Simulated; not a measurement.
Values are calculated unless marked as measured or tabulated.
Species: Zn II. Configuration: [Ar] 3d10 4s1 (the NIST ground configuration).

Level of theory: scalar-relativistic Kohn-Sham, BLYP, spin-polarised, spherical densities, point nucleus; open shells are filled with parallel spins first (a radial shooting solver on a logarithmic mesh with Libxc functionals).

Energy parts (eV):
total: -48872.643
kinetic: 49653.718
electron-nucleus: -117482.751
Hartree: 20906.933
exchange-correlation: -1950.543

Orbitals (lengths in bohr, moments of r in powers of bohr; r(max) is where P^2 peaks; r(90%) holds 90 % of the orbital's charge):
\begin{tabular}{lrrrrrr}
orbital & occ. & eigenvalue (eV) & r(90%) & <r^2> & r(max) & <1/r> \\ \hline
1s up & 1 & -9538.168 & 0.0899 & 0.003405 & 0.03291 & 30.23 \\
1s down & 1 & -9538.120 & 0.0899 & 0.003405 & 0.03291 & 30.23 \\
2s up & 1 & -1168.047 & 0.350 & 0.06037 & 0.1893 & 6.586 \\
2s down & 1 & -1168.043 & 0.350 & 0.06038 & 0.1893 & 6.585 \\
2p up & 3 & -1014.006 & 0.324 & 0.04819 & 0.1520 & 6.463 \\
2p down & 3 & -1013.993 & 0.324 & 0.04820 & 0.1520 & 6.463 \\
3s up & 1 & -138.6482 & 1.02 & 0.5370 & 0.5879 & 2.089 \\
3s down & 1 & -138.6178 & 1.02 & 0.5365 & 0.5880 & 2.089 \\
3p up & 3 & -92.9290 & 1.10 & 0.6029 & 0.5919 & 1.934 \\
3p down & 3 & -92.8815 & 1.10 & 0.6014 & 0.5919 & 1.935 \\
3d up & 5 & -19.7695 & 1.60 & 1.098 & 0.5657 & 1.513 \\
3d down & 5 & -19.5877 & 1.57 & 1.067 & 0.5650 & 1.523 \\
4s up & 1 & -14.5205 & 3.58 & 6.519 & 1.986 & 0.5432 \\
4s down & 0 & -13.6398 & 3.65 & 6.697 & 1.983 & 0.5392 \\
\end{tabular}

The highest occupied level is 4s up at -14.521 eV. Summed over all electrons, <r^2> = 22.45 bohr^2, which gives a Langevin (diamagnetic) susceptibility term of -17.8 x 10^-6 cm^3/mol.

The run behind this needed 0.17 s of wall time on one thread of Arm Neoverse V2. The host was shared, so the time is rough.
